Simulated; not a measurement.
The osmium ion Os23+, configuration [Kr] 4d10 4f7. Method: non-relativistic Kohn-Sham, PBE, spin-polarised, spherical densities, point nucleus; open shells are filled with parallel spins first (spin-orbit coupling, left out, can overturn this in heavy ions); relativity is left out, which matters for an element this heavy; computed with a radial shooting solver on a logarithmic mesh with Libxc functionals.

Unscreened Slater integrals over Kohn-Sham orbitals (eV). They are taken over the spin-up orbitals.

\begin{tabular}{lr}
integral & value \\ \hline
F0(4f,4f) & 54.992 \\
F2(4f,4f) & 28.618 \\
F4(4f,4f) & 18.542 \\
F6(4f,4f) & 13.522 \\
F0(4f,4d) & 53.790 \\
F2(4f,4d) & 26.975 \\
F4(4f,4d) & 17.542 \\
G1(4f,4d) & 29.491 \\
G3(4f,4d) & 19.700 \\
G5(4f,4d) & 14.282 \\
F0(4f,4p) & 53.760 \\
F2(4f,4p) & 27.222 \\
G2(4f,4p) & 22.425 \\
G4(4f,4p) & 16.165 \\
F0(4f,4s) & 53.886 \\
G3(4f,4s) & 18.688 \\
F0(4d,4d) & 53.366 \\
F2(4d,4d) & 27.379 \\
F4(4d,4d) & 18.528 \\
F0(4d,4p) & 53.308 \\
F2(4d,4p) & 27.557 \\
G1(4d,4p) & 34.285 \\
G3(4d,4p) & 21.881 \\
F0(4d,4s) & 53.397 \\
G2(4d,4s) & 26.452 \\
F0(4p,4p) & 53.367 \\
F2(4p,4p) & 28.076 \\
F0(4p,4s) & 53.455 \\
G1(4p,4s) & 36.380 \\
F0(4s,4s) & 53.566 \\
\end{tabular}

Derived for the open shells (J is the average intra-shell exchange parameter used in DFT+U). 4f: F4/F2 = 0.648, F6/F2 = 0.473, J = (286 F2 + 195 F4 + 250 F6)/6435 = 2.359 eV.

Timing: the run behind this took 0.18 s (wall time) on one thread (processor not recorded).
